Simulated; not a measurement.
Reactions of CH5AlClFOSi, SMILES `[CH3][Al]([Cl])[SiH](O)F`.

Isolated molecules relaxed with PBE0-D4/def2-TZVP; ΔE leaves out vibrations. CBS: MP2 limit from def2 TZ/QZ plus the TZ coupled-cluster correction, frozen cores. This one scheme is used for every species. Each species was taken in one conformer, which may not be the lowest.

Task: Order these by ΔE at CCSD(T)/CBS, lowest first. (An estimate is asked.)
A. `[CH3][Al]([Cl])[SiH](O)F` → `[CH3][AlH][Cl]` + `O[Si]F`
B. `[CH3][Al]([Cl])[SiH](O)F` + `C[SiH](O)O` → `C[Si@H](O)O[Si@@H](O)F` + `[CH3][AlH][Cl]`
C. `[CH3][Al]([Cl])[SiH](O)F` + `[SiH3]C1CO1` → `O[Si@@H](F)[C@@H]1CO1` + `[CH3][Al]([SiH3])[Cl]`
D. `[CH3][Al]([Cl])[SiH](O)F` + silanol → `[CH3][Al]([Cl])[O][SiH3]` + `O[SiH2]F`
E. `[CH3][Al]([Cl])[SiH](O)F` → `C[Si](F)(Cl)[O][AlH2]`

Result: D (-183.8 kJ/mol), B (-162.2 kJ/mol), E (-132.8 kJ/mol), C (-37.5 kJ/mol), A (+121.0 kJ/mol).

Largest T1 diagnostic: 0.015, for `O[Si]F`.

Wall-clock times of runs on species here: PBE0-D4/def2-TZVP vibrational analysis (8 runs), 22 s to 3.7 min each. They ran on 2 to 4 threads (processor not recorded). Development build of the program.
